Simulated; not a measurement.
Results of a calculation; reference values are marked as such.
Fractional charge and spin in the 6d shell of thorium: the spin-up occupation runs from 0 to 1 and the spin-down occupation from 0 to 1; the fullest corner is Th, [Rn] 7s2 6d(up 1, down 1). Code: a radial shooting solver on a logarithmic mesh with Libxc functionals. Model: scalar-relativistic Kohn-Sham, PBE, spin-polarised, spherical densities, point nucleus. Energy (eV) above the fullest corner. The planes named below are the two flat planes that join the four corners, with an edge along up + down = one added electron.

down \ up       0    0.25     0.5   0.75      1
0          19.387  15.374  11.823  8.724  6.065
0.25       15.374  11.860   8.795  6.167  3.963
0.5        11.823   8.795   6.201  4.029  2.263
0.75        8.724   6.167   4.029  2.295  0.948
1           6.065   3.963   2.263  0.948  0.000

Corners above the fullest one (they belong to Th+ and the next ion): (up 1, down 0) 6.065 eV, (up 0, down 1) 6.065 eV, (up 0, down 0) 19.387 eV. With half an added electron in each spin the energy lies 0.137 eV from the planes, and with half an added electron in spin up alone -0.903 eV. The planes are only a guide here: the flat-plane condition holds for ground states with one frontier orbital, while this shell is degenerate and averaged over m.

Time and hardware: 15 timed runs behind this took 0.47 to 0.5 s of wall time each (median 0.49 s), on one thread of Arm Neoverse N1. The hosts were shared, so the times are rough.
